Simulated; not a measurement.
Question: The table gives one normalised radial function P(r) = r R(r) (large component) of Np63+ in [Ar] 3d10 4s2 (r in bohr). All-electron calculation, Dirac Kohn-Sham, exchange-only PBE, spin-unpolarised, spherical densities, finite nucleus; Fermi nuclear charge, rms radius 5.7436 fm. Program: a radial shooting solver on a logarithmic mesh with Libxc functionals.

r          P
0.001373  0.0002
0.001745  0.0003
0.0022    0.0006
0.002797  0.0012
0.003528  0.0023
0.004449  0.0045
0.005656  0.0087
0.007132  0.0163
0.008995  0.0304
0.01143   0.0570
0.01442   0.1029
0.01819   0.1815
0.02312   0.3172
0.02916   0.5252
0.03706   0.8458
0.04674   1.2697
0.05895   1.7843
0.07494   2.3290
0.0945    2.7213
0.1192    2.8105
0.1515    2.4749
0.1911    1.8055
0.241     1.0397
0.3063    0.4292
0.3863    0.1243
0.4911    0.0208
0.6193    0.0020
0.781     0.0001

Which n and l does it have? It may be an empty orbital.

Answer: n = 3, l = 2: the number of nodes gives n - l - 1 = 0, the rise at small r points to l (this Dirac orbital starts outside the nucleus as r^gamma with gamma = sqrt((l + 1)^2 - (Z/c)^2) = 2.92; the j = 5/2 orbital of l + 1 starts with the same power, but with a smaller coefficient, and then steepens), and the extent must fit the shell. The curve is that of 3d5/2; the two j differ most near the nucleus, where j = l - 1/2 has the larger amplitude, and in heavy atoms j = l - 1/2 is also the more compact. 3d5/2: eigenvalue -7312.4 eV, 0 radial nodes, <r> = 0.134 bohr, 90 % of the charge inside 0.206 bohr.

The calculation behind this took 0.06 s on one thread (processor not recorded).
